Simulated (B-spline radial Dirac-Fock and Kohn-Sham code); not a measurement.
Magnetic form factor of the 4f shell of Ra³¹⁺

System: Ra³¹⁺, configuration 1s2 2s2 2p6 3s2 3p6 3d10 4s2 4p6 4d10 4f11.

Input file task.json (cfg lists n, l and occupation; rrms is the nuclear radius in fm):

```json
{"items": [{
  "Z": 88,
  "q": 31,
  "cfg": [[1, 0, 2], [2, 0, 2], [2, 1, 6], [3, 0, 2], [3, 1, 6], [3, 2, 10], [4, 0, 2], [4, 1, 6], [4, 2, 10], [4, 3, 11]],
  "A": 226,
  "rrms": 5.7211,
  "do": ["scatter"],
  "s": [0.0, 0.05, 0.06, 0.07, 0.09, 0.1, 0.13, 0.15, 0.18, 0.22, 0.26, 0.32, 0.38, 0.46, 0.55, 0.66, 0.79, 0.95, 1.14, 1.37, 1.65, 1.98, 2.38],
  "pz": [0, 0.1, 0.15, 0.22, 0.32, 0.46, 0.68, 1.0, 1.5, 2.2, 3.2, 4.7, 6.8, 10.0, 15.0, 22.0, 32.0, 47.0, 69.0, 100.0, 150.0],
  "hv_scatter": [1000, 2000, 5000, 8047.8, 17479.3, 30000, 50000, 100000]
}]}
```

Command: `python xray_run.py task.json out`

Level of theory: Dirac-Fock orbitals of the configuration average with a finite nucleus; a radial B-spline solver. ⟨j_K⟩ is the integral of the 4f radial density with the spherical Bessel function j_K(4πsr), s = sin θ/λ.

Hund's rules give S = 3/2, L = 6, J = 15/2 for 4f11, so g = 1.200, and the dipole approximation is F = ⟨j0⟩ + C₂⟨j2⟩ with C₂ = (2 − g)/g = 0.667.

| s (Å⁻¹) | ⟨j0⟩ | ⟨j2⟩ | ⟨j4⟩ | ⟨j6⟩ | F (dipole) |
| --- | --- | --- | --- | --- | --- |
| 0 | 1.0000 | 0.0000 | 0.0000 | 0.0000 | 1.0000 |
| 0.05 | 0.9973 | 0.0011 | 0.0000 | 0.0000 | 0.9980 |
| 0.06 | 0.9961 | 0.0015 | 0.0000 | 0.0000 | 0.9972 |
| 0.07 | 0.9947 | 0.0021 | 0.0000 | 0.0000 | 0.9961 |
| 0.09 | 0.9913 | 0.0035 | 0.0000 | 0.0000 | 0.9936 |
| 0.1 | 0.9893 | 0.0043 | 0.0000 | 0.0000 | 0.9921 |
| 0.13 | 0.9820 | 0.0072 | 0.0000 | 0.0000 | 0.9868 |
| 0.15 | 0.9761 | 0.0095 | 0.0000 | 0.0000 | 0.9824 |
| 0.18 | 0.9657 | 0.0136 | 0.0001 | 0.0000 | 0.9748 |
| 0.22 | 0.9493 | 0.0201 | 0.0002 | 0.0000 | 0.9626 |
| 0.26 | 0.9298 | 0.0276 | 0.0003 | 0.0000 | 0.9483 |
| 0.32 | 0.8956 | 0.0408 | 0.0007 | 0.0000 | 0.9228 |
| 0.38 | 0.8560 | 0.0557 | 0.0014 | 0.0000 | 0.8932 |
| 0.46 | 0.7962 | 0.0776 | 0.0028 | 0.0001 | 0.8479 |
| 0.55 | 0.7217 | 0.1037 | 0.0054 | 0.0002 | 0.7909 |
| 0.66 | 0.6247 | 0.1355 | 0.0102 | 0.0005 | 0.7151 |
| 0.79 | 0.5084 | 0.1696 | 0.0184 | 0.0013 | 0.6214 |
| 0.95 | 0.3728 | 0.2021 | 0.0319 | 0.0032 | 0.5075 |
| 1.14 | 0.2348 | 0.2231 | 0.0514 | 0.0073 | 0.3835 |
| 1.37 | 0.1103 | 0.2233 | 0.0757 | 0.0154 | 0.2592 |

Radial moments of the shell: ⟨r²⟩ = 0.1460, ⟨r⁴⟩ = 0.03545, ⟨r⁶⟩ = 0.01300 in powers of bohr.

Values without a named source are computed, but for edge energies of neutral atoms, which are taken from tables.
